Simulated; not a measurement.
A set of 12 reactions (ligand exchange), with CCSD(T)/CBS values in kJ/mol:

| reaction | ΔE |
| --- | --- |
| `FC[O][GaH][F]` + `[OH][GeH3]` → `[F][GaH][O][GeH3]` + `OCF` | -11.7 |
| `N#CCB(O)F` + CH₃NH₂ → `CNB(O)F` + `CC#N` | -98.5 |
| `FC(F)(F)C[O][Sn]([Cl])([Cl])[Cl]` + HCl → `[Cl][Sn]([Cl])([Cl])[Cl]` + `OCC(F)(F)F` | -63.2 |
| `N=[C]([SiH3])[InH2]` + `[SiH3][SiH2]S` → `[SiH3][SiH2][S][InH2]` + `N=C[SiH3]` | -133.2 |
| `[SiH3][AlH][SiH]1CO1` + HCl → `[Cl][AlH][SiH]1CO1` + SiH₄ | -159.9 |
| `[F][Al]([Cl])[O][SiH3]` + `[CH3][Ge][OH]` → `[CH3][Ge][O][SiH3]` + `[OH][Al]([F])[Cl]` | 8.5 |
| `C[SiH2][SiH](O)O` + NH₃ → `N[SiH2][SiH](O)O` + CH₄ | -48.9 |
| `[NH2][Ga]([OH])[Br]` + CH₃OH → `C[O][Ga]([OH])[Br]` + NH₃ | -16.3 |
| `[SiH3]C1OC=CO1` + `NC(O)(F)F` → `OC(F)(F)N[SiH3]` + `C1=COCO1` | -70.4 |
| `[F][Al]([Cl])[O][SiH3]` + NH₃ → `[NH2][Al]([F])[O][SiH3]` + HCl | 65.2 |
| `[SiH3][AlH][SiH]1CO1` + H₂Te → `[TeH][SiH]1CO1` + `[AlH2][SiH3]` | -54.4 |
| `CC(C)(C)P` + `N[SiH2]F` → `F[SiH2]NP` + `CC(C)C` | -4.8 |

Isolated molecules relaxed with PBE0-D4/def2-TZVP; ΔE leaves out vibrations. CCSD(T)/CBS is the MP2 limit (def2-TZVPP, def2-QZVPP) plus CCSD(T) − MP2 in def2-TZVPP, frozen cores. This one scheme is used for every species. DFT in def2-TZVPP. B3LYP here is the variant with VWN-RPA as its local correlation; programs differ in this. Elements past krypton have def2 core potentials. For Br, Ga, Ge, In, Sn, Te outer-core shells are correlated without core-valence functions, which leaves a few kJ/mol of doubt a bond. Scalar relativity is left out up to krypton. One conformer a species, not always the lowest. Close contacts that the SMILES don't draw, and that count in the energies: Ga···F 2.19 Å in `FC[O][GaH][F]`.

Question: Give the mean, mean absolute and largest difference (level minus CCSD(T)/CBS, kJ/mol) for: r2SCAN-D4, B3LYP-D4, PBE, r2SCAN, B3LYP, HF/def2-TZVPP, MP2/def2-TZVPP, CCSD/def2-TZVPP, CCSD(T)/def2-TZVPP, HF/def2-QZVPP, MP2/def2-QZVPP, SCS-MP2/def2-QZVPP, MP2/CBS(def2), CCSD/CBS(def2). (Estimate.)

Answer: The calculation gave: 
```json
{"level": "r2SCAN-D4", "mean": "0.2", "mean absolute": "2.9", "largest": "7.3"}
{"level": "B3LYP-D4", "mean": "-1.5", "mean absolute": "3.6", "largest": "-7.5"}
{"level": "PBE", "mean": "3.3", "mean absolute": "6.5", "largest": "17.2"}
{"level": "r2SCAN", "mean": "-0.1", "mean absolute": "3.2", "largest": "-8.1"}
{"level": "B3LYP", "mean": "-2.2", "mean absolute": "5.2", "largest": "-15.2"}
{"level": "HF/def2-TZVPP", "mean": "-8.3", "mean absolute": "10.3", "largest": "-25.5"}
{"level": "MP2/def2-TZVPP", "mean": "-1.8", "mean absolute": "2.8", "largest": "-8.6"}
{"level": "CCSD/def2-TZVPP", "mean": "-0.1", "mean absolute": "2.2", "largest": "6.1"}
{"level": "CCSD(T)/def2-TZVPP", "mean": "1.1", "mean absolute": "2.5", "largest": "7.6"}
{"level": "HF/def2-QZVPP", "mean": "-8.5", "mean absolute": "10.6", "largest": "-26.4"}
{"level": "MP2/def2-QZVPP", "mean": "-2.6", "mean absolute": "3.4", "largest": "-10.7"}
{"level": "SCS-MP2/def2-QZVPP", "mean": "-3.2", "mean absolute": "3.2", "largest": "-11.6"}
{"level": "MP2/CBS(def2)", "mean": "-2.9", "mean absolute": "4.1", "largest": "-13.5"}
{"level": "CCSD/CBS(def2)", "mean": "-1.2", "mean absolute": "1.7", "largest": "-4.2"}
```

The largest T1 diagnostic in the set is 0.016, for `[SiH3][AlH][SiH]1CO1` (customary mark 0.02).

CCSD(T)/CBS is a level of theory with its own doubt, and the functionals carry their triple-zeta basis error, so these figures describe this set and don't rank the functionals.

Wall-clock times of runs on species here (2 to 16 atoms): PBE0-D4/def2-TZVPP single point (42 runs), 0.2 to 11 s each on 2 to 4 threads, plus one NVIDIA H100 GPU for one of the runs; B3LYP-D4/def2-TZVPP single point (42 runs), 0.25 to 17 s each on 2 to 4 threads, plus one NVIDIA H100 GPU for one of the runs; CCSD(T)/def2-QZVPP single point (12 runs), 0.95 to 87 s each on 2 to 4 threads, plus one NVIDIA H100 GPU for 4 of the runs; MP2/def2-QZVPP single point (30 runs), 4.3 to 29 s each on 2 to 4 threads, plus one NVIDIA H100 GPU for 3 of the runs; CCSD(T)/def2-TZVPP single point (42 runs), 0.25 s to 6.4 min each on 2 to 4 threads, plus one NVIDIA H100 GPU for 5 of the runs; PBE0-D4/def2-TZVP vibrational analysis (38 runs), 1.5 s to 9.2 min each on 2 to 4 threads, plus one NVIDIA H100 GPU for 2 of the runs. They ran on various AMD EPYC, Arm Neoverse and Intel Xeon processors (where recorded). Some hosts and some GPUs were shared with other jobs. The program was a development build.
